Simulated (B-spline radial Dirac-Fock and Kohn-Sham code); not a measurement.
X-ray scattering factor of Np⁴⁶⁺

System: neptunium as Np⁴⁶⁺, configuration [Kr] 4d10 4f1.

These are calculated numbers from a radial finite-basis atomic code; the model is relativistic Hartree-Fock (Dirac-Fock) wave functions, averaged over the configuration. f₀ is the Fourier transform of the spherical electron density, S the Waller-Hartree incoherent function, and s = sin θ/λ. The electron scattering factor follows from the Mott-Bethe formula f_e = 0.023934 Å⁻¹·(Z − f₀)/s².

```tsv
s (Å⁻¹)	f₀	S	f_e (Å)
0	47.000	0.000	–
0.05	46.953	0.037	440.834
0.1	46.813	0.149	110.544
0.15	46.581	0.334	49.377
0.2	46.260	0.589	27.967
0.25	45.851	0.910	18.055
0.3	45.359	1.293	12.669
0.35	44.789	1.733	9.420
0.4	44.144	2.223	7.308
0.45	43.432	2.759	5.859
0.5	42.657	3.333	4.820
0.6	40.948	4.573	3.461
0.7	39.069	5.895	2.634
0.8	37.078	7.256	2.091
0.9	35.029	8.623	1.713
1	32.973	9.972	1.437
1.1	30.954	11.288	1.227
1.2	29.011	12.562	1.064
1.4	25.464	14.979	0.825
1.6	22.472	17.232	0.659
1.8	20.060	19.337	0.539
2	18.169	21.297	0.448
2.5	15.006	25.505	0.299
3	12.845	28.727	0.213
3.5	10.913	31.191	0.160
4	9.138	33.162	0.125
5	6.539	36.214	0.083
6	5.208	38.489	0.058
```

f₀ starts at the number of electrons, 47, and has fallen to half at s ≈ 1.53 Å⁻¹. The sum of ⟨r²⟩ over the electrons is 2.543 bohr². For an ion f_e diverges as s goes to zero, because of the net charge.
